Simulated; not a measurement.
Charge is removed step by step from the 7s up level of Am+, starting from [Rn] 5f7 7s(up 1, down 0). Calculated with a radial shooting solver on a logarithmic mesh with Libxc functionals: scalar-relativistic Kohn-Sham, BLYP, spin-polarised, spherical densities, finite nucleus; open shells are filled with parallel spins first (spin-orbit coupling, left out, can overturn this in heavy ions); Fermi nuclear charge, rms radius 5.9048 fm. At the starting occupation the eigenvalue is -9.371 eV. Estimate the energy to remove one whole electron from this level, the eigenvalue at the end, and how far E(n) bends from a straight line.

Answer. Delta-SCF 12.212 eV; final eigenvalue -15.140 eV; the deviation from the straight line is -0.720 eV at 0.5 electron removed, the largest on the grid computed. Slater's transition state (half an electron removed) gives 12.204 eV. Integrating minus the eigenvalue over the occupation (Janak's theorem) gives 12.220 eV. In this scalar-relativistic scheme the density is built from large components alone, so the theorem holds only approximately. The mean slope of the eigenvalue, de/dn, is 5.77 eV per electron. Ionisation energy of Am+ in the NIST Atomic Spectra Database: 11.7 eV (semi-empirical).

Time and hardware: 11 timed runs behind this took 0.32 to 0.34 s of wall time each (median 0.34 s), on one thread (processor not recorded).
